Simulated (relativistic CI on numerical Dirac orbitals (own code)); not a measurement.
## Hyperfine structure of Th¹²⁺, mass number 229

Calculated at this level of theory: Dirac-Coulomb-Breit CI, KLI orbitals optimised for each configuration, QED by a radiative potential, unscaled Slater integrals (own radial code, finite nucleus).

Configurations in the expansion (outside the closed core [Kr] 4d10 4f14 5s2): 5p⁶5d¹⁰, 5p⁶5d⁹5f, 5p⁶5d⁹6s, 5p⁶5d⁹6p, 5p⁶5d⁹5g, 5p⁵5d¹⁰5f, 5p⁶5d⁹6d, 5p⁶5d⁹7s, 5p⁶5d⁹7p, 5p⁵5d¹⁰5g. Double excitations out of closed p, d and f shells are left out; levels of such configurations are missing from the list, as are those of other unlisted configurations, and high levels can miss mixing partners.

Nuclear spin I = 5/2, μ = 0.46 μN, Q = 3.11 b (tables of Stone and Pyykkö). The electronic factors are computed for point nuclear moments, without core polarisation or the Bohr-Weisskopf and QED corrections.

```
        Level  E (cm⁻¹)  A (MHz)  B (MHz)
 5p⁶5d⁹6s ³D3    491063     8712   -21800
 5p⁶5d⁹6s ³D2    497836    -7232   -16400
 5p⁶5d⁹6s ³D1    548880   -10310   -10100
 5p⁶5d⁹6s ¹D2    554047    13270   -21200
5p⁶5d⁹6p ³P°2    661192    -1790   -11300
5p⁶5d⁹6p ³F°2    719182     4868   -15300
5p⁶5d⁹5f ³P°1    745142    13.33     2120
5p⁶5d⁹5f ³P°2    757339    96.52     3400
```

Levels with J = 0, under 50 % of one LS term, or S terms without an open s electron are left out. Small factors come from cancelling terms and can be off by tens of per cent or more.

At this charge transitions that keep the count of f electrons are usually good to a few per cent. Levels and lines within the n = 5 or 6 shells can be off by up to 10 % or somewhat more, and those that change n by about 2 %, since core polarisation is missing. Levels that differ in their count of f electrons can be misplaced by several ten thousand cm⁻¹, since the correlation energy of f electrons is missing or only estimated; rates across such gaps can be off by orders of magnitude.

**Question.** Give the hyperfine levels of 5p⁶5d⁹6s ³D3 relative to its centre of gravity.

**Answer.** With K = F(F + 1) − I(I + 1) − J(J + 1), E = AK/2 + B[¾K(K + 1) − I(I + 1)J(J + 1)]/[2I(2I − 1)J(2J − 1)]: F = 1/2: -100200, F = 3/2: -81260, F = 5/2: -51840, F = 7/2: -15230, F = 9/2: 23980, F = 11/2: 59880 MHz.

LS names give the leading component of a level, which can be under half, so a name can repeat, a term be missing and a line seem to break the LS rules.

Timing: the calculation behind this took 1.9 s on one thread of Intel Xeon Platinum 8259CL (Skylake/Cascade Lake). The host was shared with other jobs.
